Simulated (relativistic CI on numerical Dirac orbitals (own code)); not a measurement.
## Radial parameters of Mt³⁸⁺

Computed by Dirac-Coulomb-Breit CI, orbitals from a KLI potential per configuration, model QED (radiative potential, 1s self-energy scaled to tabulated hydrogen-like ionisation energies), unscaled Slater integrals (own radial code, finite nucleus).

Slater integrals F^k, G^k are unscaled and averaged over j, outside the closed core [Kr] 4d10 4f14; ζ comes from projecting the Hamiltonian with its Breit term on Σ l·s of the shell.

- 5s2 5p6 5d3: F^2(5d,5d) = 189730, F^4(5d,5d) = 131630, ζ(5d) = 110470 cm⁻¹; <r>(5d) = 0.5445, <r^2>(5d) = 0.3337 (bohr units).
- 5s2 5p6 5d2 5f: F^2(5d,5d) = 189700, F^4(5d,5d) = 131600, ζ(5d) = 110660, F^2(5d,5f) = 182560, F^4(5d,5f) = 125380, G^1(5d,5f) = 224320, G^3(5d,5f) = 145400, G^5(5d,5f) = 106980, ζ(5f) = 20427 cm⁻¹; <r>(5d) = 0.5445, <r^2>(5d) = 0.3337, <r>(5f) = 0.5697, <r^2>(5f) = 0.3681 (bohr units).
- 5s2 5p5 5d4: ζ(5p) = 1.12e+06, F^2(5d,5d) = 189800, F^4(5d,5d) = 131670, F^2(5p,5d) = 195090, G^1(5p,5d) = 239150, G^3(5p,5d) = 153300, ζ(5d) = 110840 cm⁻¹; <r>(5p) = 0.5021, <r^2>(5p) = 0.2832, <r>(5d) = 0.5442, <r^2>(5d) = 0.3334 (bohr units).

Q: Give the Racah parameters of the d shell in 5s2 5p6 5d3.

A: B = F²/49 − 5F⁴/441 = 2380 cm⁻¹ and C = 35F⁴/441 = 10447 cm⁻¹.

Averages of the first 10 configurations, taken without configuration mixing, which lowers the lowest level and can move excited configurations by several eV; other configurations of the list can lie among them:

```json
{"Configuration": "5s2 5p6 5d3", "Parity": "even", "States": "120", "Average energy above the lowest level (eV)": "63.9"}
{"Configuration": "5s2 5p6 5d2 5f", "Parity": "odd", "States": "630", "Average energy above the lowest level (eV)": "283.3"}
{"Configuration": "5s2 5p5 5d4", "Parity": "odd", "States": "1260", "Average energy above the lowest level (eV)": "316.3"}
{"Configuration": "5s2 5p6 5d2 5g", "Parity": "even", "States": "810", "Average energy above the lowest level (eV)": "483.1"}
{"Configuration": "5s2 5p6 5d2 6s", "Parity": "even", "States": "90", "Average energy above the lowest level (eV)": "339.6"}
{"Configuration": "5s 5p6 5d4", "Parity": "even", "States": "420", "Average energy above the lowest level (eV)": "568.8"}
{"Configuration": "5s2 5p6 5d 5f 6s", "Parity": "odd", "States": "280", "Average energy above the lowest level (eV)": "560.2"}
{"Configuration": "5s2 5p6 5d2 6p", "Parity": "odd", "States": "270", "Average energy above the lowest level (eV)": "452.0"}
{"Configuration": "5s 5p6 5d3 5f", "Parity": "odd", "States": "3360", "Average energy above the lowest level (eV)": "786.8"}
{"Configuration": "5s2 5p6 5d 5f 5g", "Parity": "odd", "States": "2520", "Average energy above the lowest level (eV)": "702.8"}
```

Time and hardware: the run behind this needed 3.6 s of wall time on one thread of Intel Xeon Platinum 8375C (Ice Lake). The host was shared with other jobs, which can slow a run.
